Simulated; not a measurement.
```yaml
crystal:
  periodic: [false, false, false]
  atoms:
    - {symbol: Sr, position_ang: [-4.987184, -2.510288, -0.132997]}
    - {symbol: Sr, position_ang: [-0.111299, -5.319620, -0.097551]}
    - {symbol: Sr, position_ang: [4.873326, -2.951324, 0.017481]}
    - {symbol: Sr, position_ang: [4.963896, 2.549826, 0.045878]}
    - {symbol: Sr, position_ang: [0.155862, 5.316073, 0.121134]}
    - {symbol: Sr, position_ang: [-4.902699, 2.913325, 0.049255]}
    - {symbol: Te, position_ang: [-2.862326, 5.140472, 0.179565]}
    - {symbol: Te, position_ang: [6.180389, -0.221633, 0.024157]}
    - {symbol: Te, position_ang: [-3.095129, -4.863982, -0.258515]}
    - {symbol: Te, position_ang: [-6.287973, 0.222556, -0.042420]}
    - {symbol: Te, position_ang: [3.161722, 4.979583, 0.063602]}
    - {symbol: Te, position_ang: [2.911425, -5.255009, 0.030402]}
basis:
  gaussian: {orbitals: STO-3G}
hamiltonian: {xc: hf}
scf: {omitted_lower_state_checks: [starts]}
output: {orbitals: {seedname: orbitals}}
```

```sh
$ dft run in.yaml --threads 6 --pin off --events-out ev --progress --plain --max-ram 7833MiB
```

Task: Does this run fit into the memory that it is given?

Result: No. It has 294 basis functions, and the program plans for 9 GiB where 8 GiB are given.

Cost: the run behind this (12 atoms in its input) lasted 4.3 s of wall time on 6 threads of Intel Xeon at 2.7 GHz. The host was shared, so the time is rough. The program was a development build.
